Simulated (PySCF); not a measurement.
**Ionisation energy of Rn⁷⁶⁺ by level of theory**

Rn⁷⁶⁺ [Ne] (1S) → Rn⁷⁷⁺ [He] 2s2 2p5 (2P), as a difference of total energies. All numbers are calculated (PySCF 2.14, scalar relativity by spin-free X2C-1e, in an even-tempered Gaussian basis (18 s from 60 bohr⁻², ratio 2.2; 13 p from 78 bohr⁻², ratio 2.2; 5 d from 300 bohr⁻², ratio 2.4; 5 f from 450 bohr⁻², ratio 2.4; 4 g from 680 bohr⁻², ratio 2.4)). Correlated levels: nothing frozen; virtual orbitals above 40 to 60 times the deepest correlated orbital energy dropped. The calculations carry no spin-orbit coupling.

```
                 method  ionisation energy (eV)
                    UHF                 22626.9
                    LDA                 22618.1
                    PBE                 22620.7
                   PBE0                 22622.8
                 r2SCAN                 22628.4
                  TPSSh                 22622.0
                    M06                 22629.9
    MP2 (all electrons)                 22629.0
SCS-MP2 (all electrons)                 22628.8
```

Q: How much does correlation contribute at MP2 (all electrons)?

A: 22629.0 − (22626.9) = 2.1 eV, measured against UHF.

A first-order spin-orbit estimate (lowest level to lowest level, LS coupling) adds -843.2 eV.

For this ion Breit and QED terms and the two-electron picture change, all absent here, outweigh the differences among the correlated methods.

For comparison: 21770 ± 110 eV (theoretical estimate listed by NIST; NIST Atomic Spectra Database, ionization energies).
